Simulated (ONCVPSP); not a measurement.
## Building the ONCV potential for Tb (PBE, scalar-relativistic).

ONCVPSP 4.0.1 input, shortened (lines: element, Z, core and valence counts, functional; n l f; lmax; l rc ep ncon nbas qcut; lloc lpopt rc5 dvloc0; l nproj debl; icmod fcfact rcfact), PBE, scalar-relativistic:

```
  Tb 65.00    9    4        4      upf
    1    0    2.00
    2    0    2.00
    2    1    6.00
    3    0    2.00
    3    1    6.00
    3    2   10.00
    4    0    2.00
    4    1    6.00
    4    2   10.00
    4    3    9.00
    5    0    2.00
    5    1    6.00
    6    0    2.00
    3
    0    2.20    0.00    3    8    4.20
    1    2.55    0.00    4    7    5.50
    2    2.35    0.03    4    7    3.80
    3    0.90    0.00    4    8   15.40
    4    5    0.60    0.00
    0    2    0.70
    1    2    3.10
    2    2    0.70
    3    2    3.50
    1    0.75    0.00
```

(1) Is a potential produced?

## Answers

(1) No. ONCVPSP 4.0.1 stopped with "sratom123: lschfb convergence ERROR n,l,iter= 4 3 4": the all-electron bound-state solver failed for one shell.

Time and hardware: the ONCVPSP run behind this lasted 0.04 s of wall time on one thread (processor not recorded).
